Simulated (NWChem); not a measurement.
System: AlH₄SCl; SMILES of its parts S.[Cl][AlH2]

```xyz
7

Al    -1.0656    -0.2790     0.0019
H     -1.7778    -0.0413     1.4124
H     -1.7824    -0.0434    -1.4066
Cl     0.5843    -1.6681     0.0002
S      0.3555     1.8771    -0.0021
H      1.2027     1.4467     0.9769
H      1.1991     1.4454    -0.9836
```
Atoms are numbered in this order, from 1.

Geometry: optimised at PBE-D3(BJ)/def2-SVP.

 Unshifted, non-relativistic core excitations; the lowest 4 roots alone, so stronger bands may lie above.

List the first S K-edge excitations from PBE0/6-311G** (spherical d), restricted-window TDA (NWChem).


```csv
state,energy (eV),dipole oscillator strength,leading excitation (squared amplitude)
S1,2420.7,0.0046,1s of atom 5 or its equivalents → LUMO (0.98)
S2,2421.6,0.0027,1s of atom 5 or its equivalents → LUMO+1 (0.77)
S3,2422.7,0.0013,1s of atom 5 or its equivalents → LUMO+2 (0.63)
S4,2423.8,0.0004,1s of atom 5 or its equivalents → LUMO+3 (0.86)
```
